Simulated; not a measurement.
Question: The mean radii <r> (bohr) of the occupied orbitals of an atom or ion are listed with their occupations. Calculated with a radial shooting solver on a logarithmic mesh with Libxc functionals: scalar-relativistic Kohn-Sham, MS2 meta-GGA, spin-polarised, spherical densities, finite nucleus; meta-GGA in the generalised Kohn-Sham scheme; Fermi nuclear charge, rms radius of each element as measured or else 0.836 A^(1/3) + 0.57 fm.

| orbital | occ. | <r> |
|---|---|---|
| 1s up | 1 | 0.009979 |
| 1s down | 1 | 0.009979 |
| 2s up | 1 | 0.04188 |
| 2s down | 1 | 0.04188 |
| 2p up | 3 | 0.04205 |
| 2p down | 3 | 0.04205 |
| 3s up | 1 | 0.1093 |
| 3s down | 1 | 0.1093 |
| 3p up | 3 | 0.1187 |
| 3p down | 3 | 0.1187 |
| 3d up | 5 | 0.1095 |
| 3d down | 5 | 0.1095 |
| 4s down | 1 | 0.2332 |
| 4s up | 1 | 0.2332 |
| 4p down | 3 | 0.2610 |
| 4p up | 3 | 0.2610 |
| 4d up | 5 | 0.2697 |
| 4d down | 5 | 0.2697 |
| 4f up | 7 | 0.2564 |
| 4f down | 7 | 0.2564 |
| 5s down | 1 | 0.4619 |
| 5s up | 1 | 0.4619 |
| 5p down | 3 | 0.5330 |
| 5p up | 3 | 0.5330 |
| 5d up | 5 | 0.6024 |
| 5d down | 5 | 0.6024 |
| 6s up | 1 | 0.9524 |
| 6s down | 1 | 0.9525 |
| 5f up | 7 | 0.7301 |
| 5f down | 7 | 0.7300 |
| 6p up | 3 | 1.200 |
| 6p down | 3 | 1.199 |
| 7s up | 1 | 2.572 |
| 6d up | 5 | 1.867 |
| 6d down | 5 | 1.848 |

Name the element and its charge. Open shells, if any, are filled with parallel spins first.

Answer: Z = 111, roentgenium, charge 0: Rg in [Rn] 5f14 6d10 7s1. The 1s radius gives Z: for a bare nucleus <r> = (2 gamma + 1)/(2Z) with gamma = sqrt(1 - (Z/c)^2), 0.009788 bohr for Z = 111, and screening makes it slightly larger (0.009979 here). The occupations add up to 111, and the charge is Z minus that.

The calculation behind this took 0.35 s (wall time) on one thread (processor not recorded).
